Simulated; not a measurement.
CH$_{6}$FGaOSi (`O[SiH]([GaH2])CF`), 11 atoms. Total charge 0; spin multiplicity 1. Correlated methods include outer-core shells of Ga, which these sets cover unevenly. Scalar relativity is left out up to krypton. All runs use 4 threads of an Arm Neoverse V2 on a shared host. Correlated methods freeze the cores.

Problem. How many basis functions does each run have, and how long does it take? RKS CAM-B3LYP-D4/def2-TZVPP energy; RKS ωB97M-V/def2-SVP energy; RKS LC-ωPBE/def2-TZVPP energy; RKS PBE0-D4/def2-TZVPP energy; RHF-CCSD(T)/def2-SVP energy; RKS ωB97M-V/def2-QZVPP energy; RKS PBE0-D4/def2-TZVP frequencies; RHF-CCSD(T)/def2-TZVPP energy; RHF-MP2/def2-QZVPP energy; RKS PBE0-D4/def2-TZVP relaxation (18 steps); RKS PBE0-D4/def2-SVP energy; RKS PBE0-D4/def2-QZVPP energy. (Best estimate.)

Solution. The program gave: Other jobs shared the machine, so times are rough.

```csv
level,job,functions,wall time,peak host memory (GiB)
RKS PBE0-D4/def2-SVP,energy,122,1.6 s,0.28
RKS LC-ωPBE/def2-TZVPP,energy,267,3.4 s,0.58
RKS PBE0-D4/def2-TZVPP,energy,267,4.3 s,0.82
RKS CAM-B3LYP-D4/def2-TZVPP,energy,267,5 s,0.93
RKS ωB97M-V/def2-SVP,energy,122,6.5 s,0.43
RHF-CCSD(T)/def2-SVP,energy,122,12 s,0.7
RKS PBE0-D4/def2-QZVPP,energy,510,12 s,2.3
RKS ωB97M-V/def2-QZVPP,energy,510,26 s,2.7
RHF-MP2/def2-QZVPP,energy,510,30 s,3.5
RKS PBE0-D4/def2-TZVP,relaxation (18 steps),214,83 s,0.67
RKS PBE0-D4/def2-TZVP,frequencies,214,3.4 min,0.67
RHF-CCSD(T)/def2-TZVPP,energy,267,5.5 min,6.8
```

LC-ωPBE has ω = 0.4 bohr⁻¹.
